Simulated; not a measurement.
Reaction: BH2Br (bromoborane, SMILES BBr) → BH2 (SMILES [BH2], doublet) + Br (doublet) (the B-Br bond breaks)
Each species at its own B3LYP-D3(BJ)/def2-TZVP minimum.

Wanted: bond dissociation energy (enthalpy at 298 K, B3LYP-D3(BJ) rigid-rotor harmonic-oscillator terms), in kcal/mol. Open shells are spin-unrestricted; no spin-orbit coupling. Cores are frozen in correlated methods (noble-gas shells, and filled d and f shells in the p block). No relativity. CBS(X,Y): correlation extrapolated as X^-3, Hartree-Fock from the larger set (Q,5: extrapolated as (X+1)exp(-9√X)). A bracket is a step between two methods taken in the basis named. Spin-orbit terms, left out, reach several kcal/mol for Br and I, and more for heavier atoms.

CCSD(T)/CBS(cc-pVQZ,cc-pV5Z) + [CCSDT(Q) - CCSD(T)]/cc-pVQZ + [CCSDTQ - CCSDT(Q)]/cc-pVDZ gives 110.3 kcal/mol.

### Question
What does PBE/def2-TZVPD give here, and how do the other levels compare?

### Answer
PBE gives 111.7 kcal/mol, 1.4 kcal/mol above it. Differences of the others: r2SCAN/def2-TZVPD -1.4; PBE0/def2-TZVPD -0.9; wB97M-V/def2-TZVPD 0.0; CCSD(T)/CBS(cc-pVQZ,cc-pV5Z) -0.1 kcal/mol. Nearer than PBE: PBE0/def2-TZVPD, wB97M-V/def2-TZVPD, CCSD(T)/CBS(cc-pVQZ,cc-pV5Z).
